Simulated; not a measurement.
`[CH3][Sn]([OH])([F])[Cl]` + H₂O → `[OH][Sn]([OH])([F])[Cl]` + CH₄ at 700 K and 1 bar (formal hydrolysis of the Sn–C bond).

Gas-phase electronic energies from the program, PBE0-D4/def2-TZVP geometries. CCSD(T)/CBS adds triple-zeta CCSD(T) − MP2 to the extrapolated MP2 energy (def2 sets, frozen cores). This one scheme is used for every species. Elements past krypton have def2 core potentials. For Sn outer-core shells are correlated without core-valence functions, which leaves a few kJ/mol of doubt a bond. One conformer a species, not always the lowest.

| species | CCSD(T)/CBS energy (Eh) | H − E (kJ/mol) | S (J/(mol·K)) |
| --- | --- | --- | --- |
| `[CH3][Sn]([OH])([F])[Cl]` | -889.34819 | 219.4 | 515.5 |
| H₂O | -76.37941 | 80.5 | 218.4 |
| `[OH][Sn]([OH])([F])[Cl]` | -925.27059 | 151.6 | 486.9 |
| CH₄ | -40.46206 | 145.9 | 224.0 |

H − E and S are ideal-gas, rigid-rotor, harmonic terms from PBE0-D4/def2-TZVP, for one conformer and one mirror image of each species. 1 Eh = 2625.50 kJ/mol, R = 8.31446 J/(mol·K).

Task: By hand: ΔE, ΔH, ΔS and ΔG.

Result: ΔE = (-925.27059) + (-40.46206) − (-889.34819) − (-76.37941) = -0.00505 Eh = -13.3 kJ/mol. Δ(H − E) = 151.6 + 145.9 − 219.4 − 80.5 = -2.4, so ΔH = -15.7 kJ/mol. ΔS = 486.9 + 224.0 − 515.5 − 218.4 = -23.0 J/(mol·K). ΔG = -15.7 − 700 × (-23.0)/1000 = 0.4 kJ/mol.

Task: By hand: the equilibrium constant, and the temperature at which ΔG would vanish if ΔH and ΔS stayed fixed.

Result: log₁₀ K = −ΔG/(RT ln 10) = 0.0. ΔG = 0 at ΔH/ΔS = 683 K.

TΔS isn't small against ΔH here. The sign of ΔG lies within the doubt. A doubt of 5 kJ/mol in ΔE shifts log₁₀ K by 0.4 here. Other conformers and mirror images would add mixing entropy, several J/(mol·K) or more a flexible species. Modes under 60 cm⁻¹, often nearly free rotors, make the harmonic entropy too high. These are equilibria of isolated gas molecules and say nothing of rates. Largest T1 diagnostic: 0.014 (customary marks: 0.02 for closed shells, 0.045 for open ones).

Wall-clock times of runs on species here (3 to 9 atoms): PBE0-D4/def2-TZVP relaxation (4 runs), 0.8 s to 1.7 min each; PBE0-D4/def2-TZVP vibrational analysis (4 runs), 0.8 s to 2.2 min each. They ran on 2 to 4 threads of Arm Neoverse V2 (where recorded). Some hosts were shared, so the times are rough. The program was a development build.
